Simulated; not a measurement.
CH3FSSi (`F[SiH]1CS1`). Charge 0, multiplicity 1.

Cartesian coordinates in Å:
```
F -1.5572 0.0501 1.4813
Si -0.2915 -0.4697 0.6734
C 0.4098 0.5762 -0.6430
S -0.4583 -0.9609 -1.3206
H 0.5225 -1.2765 1.5952
H -0.0989 1.4929 -0.9270
H 1.4736 0.5879 -0.8592
```

(1) What are the harmonic wavenumbers in cm⁻¹ at PBE0-D4/def2-TZVP (finite differences of forces, unscaled)? (Best estimate.)

(2) Is this a minimum?

(3) Give the ideal-gas thermochemistry at 298.15 K and 1 bar (rigid rotor, harmonic oscillator; point group C1, symmetry number 1).

(4) And at 400, 500, 600, 800 and 1000 K?

## Answers

(1) The calculation gave: 225, 258, 525, 568, 631, 746, 799, 835, 939, 965, 1030, 1420, 2297, 3126, 3210.

(2) Yes, all 15 modes are real.

(3) Zero-point energy 105.1 kJ/mol; H(298) − E = 120.0 kJ/mol; entropy 298.1 J/(mol·K), of which translation 165.5, rotation 107.2, vibration 25.4; G(298) − E = 31.1 kJ/mol.

(4) 
| T (K) | H − E (kJ/mol) | S (J/mol/K) | G − E (kJ/mol) |
| --- | --- | --- | --- |
| 400 | 128.5 | 322.6 | -0.5 |
| 500 | 138.2 | 344.1 | -33.9 |
| 600 | 148.9 | 363.5 | -69.3 |
| 800 | 172.2 | 397.0 | -145.4 |
| 1000 | 197.5 | 425.2 | -227.7 |

Wall times of runs on this molecule (7 atoms): PBE0-D4/def2-TZVP relaxation, 41 s; PBE0-D4/def2-TZVP vibrational analysis, 1.7 min. They ran on 2 threads of Intel Xeon Platinum 8259CL. The hosts were shared, so the times are rough. The program was a development build.
